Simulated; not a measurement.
Reactions of isobutene (`C=C(C)C`).

Computed with an electronic-structure code on PBE0-D4/def2-TZVP structures; ΔE is electronic, products minus reactants. CCSD(T)/CBS is the MP2 limit (def2-TZVPP, def2-QZVPP) plus CCSD(T) − MP2 in def2-TZVPP, frozen cores. This one scheme is used for every species. Functionals use def2-TZVPP. Elements past krypton have def2 core potentials. For Te outer-core shells are correlated without core-valence functions, which leaves a few kJ/mol of doubt a bond. Each species was taken in one conformer, which may not be the lowest.

| reaction | B2PLYP (kJ/mol) | PBE0-D4 (kJ/mol) | ωB97M-V (kJ/mol) | CCSD(T)/CBS(def2) (kJ/mol) |
| --- | --- | --- | --- | --- |
| isobutene + `CNBN` → `CN(C)BN` + propene | 38 | 39 | 39 | 38 |
| isobutene + `B[Te]C` → `CB[Te]C` + propene | -31 | -32 | -32 | -31 |
| isobutene + `N=CS` → `C=C(C)SC=N` + CH₄ | -3 | -5 | -1 | -4 |
| isobutene + H–F → `C=C(C)F` + CH₄ | 14 | 18 | 13 | 29 |

Largest T1 diagnostic: 0.015, for `B[Te]C`.

Wall times of runs on species here: PBE0-D4/def2-TZVP vibrational analysis (8 runs), 1.2 s to 3 min each. They ran on 2 to 4 threads of Arm Neoverse V1 or Intel Xeon 6975P-C (where recorded). Some shared hosts; development build.
